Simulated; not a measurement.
Reactions of C3H6BCl, SMILES `CBC=CCl`.

Calculated with an electronic-structure code (gas phase, PBE0-D4/def2-TZVP geometries, no zero-point term in ΔE). CCSD(T)/CBS is the MP2 limit (def2-TZVPP, def2-QZVPP) plus CCSD(T) − MP2 in def2-TZVPP, frozen cores. This one scheme is used for every species, atoms too. Double bonds are as drawn, so ΔE can hold a change between cis and trans. DFT in def2-TZVPP. No spin–orbit coupling; open shells (•) take unrestricted orbitals. Spin–orbit coupling would lower the free atoms: a little for B, C, Cl. For Br outer-core shells are correlated without core-valence functions, so the limit isn't a true one: a few kJ/mol of doubt a bond, and 10 to 20 or more in all where bonds break to atoms. Scalar relativity is left out up to krypton. Each species was taken in one conformer, which may not be the lowest.

```csv
reaction,CCSD(T)/CBS(def2) (kJ/mol)
`CB/C=C/Cl` → B• + 3 C• + Cl• + 6 H•,4284
`CB/C=C/Cl` + `BS` → `BS/C=C/BC` + HCl,?
`CB/C=C/Cl` + `CC(=O)O` → `CBOC(C)=O` + `C=CCl`,-82
`CB/C=C/Cl` + `CNC` → `CBN(C)C` + `C=CCl`,-121
`CB/C=C/Cl` + HBr → `CB/C=C/Br` + HCl,?
`CB/C=C/Cl` + `O[SiH](O)F` → `CBO[SiH](O)F` + `C=CCl`,-107
`CB/C=C/Cl` + CH₃OH → `CO/C=C/Cl` + `BC`,100
`CB/C=C/Cl` + `NC[SiH3]` → `CBNC[SiH3]` + `C=CCl`,-118
`CB/C=C/Cl` + `C[SiH3]` → `[SiH3]C/C=C/Cl` + `BC`,?
`CB/C=C/Cl` + H–F → `CBF` + `C=CCl`,-116
```

(1) Fill in the missing values. (Best estimate.)

Largest T1 diagnostic: 0.015, for `BS`.

Answers

(1) The calculation gave: `CB/C=C/Cl` + `BS` → `BS/C=C/BC` + HCl: -24.9 kJ/mol; `CB/C=C/Cl` + HBr → `CB/C=C/Br` + HCl: -4.8 kJ/mol; `CB/C=C/Cl` + `C[SiH3]` → `[SiH3]C/C=C/Cl` + `BC`: +72.4 kJ/mol.

Wall-clock times of runs on species here (2 to 15 atoms): PBE0-D4/def2-TZVPP single point (22 runs), 0.15 to 5.5 s each on 2 to 4 threads; PBE0-D4/def2-TZVP vibrational analysis (15 runs), 1.2 s to 2.1 min each on 2 to 4 threads, plus one NVIDIA H100 GPU for one of the runs. They ran on various AMD EPYC, Arm Neoverse and Intel Xeon processors (where recorded). Some hosts and some GPUs were shared, and the program was a development build.
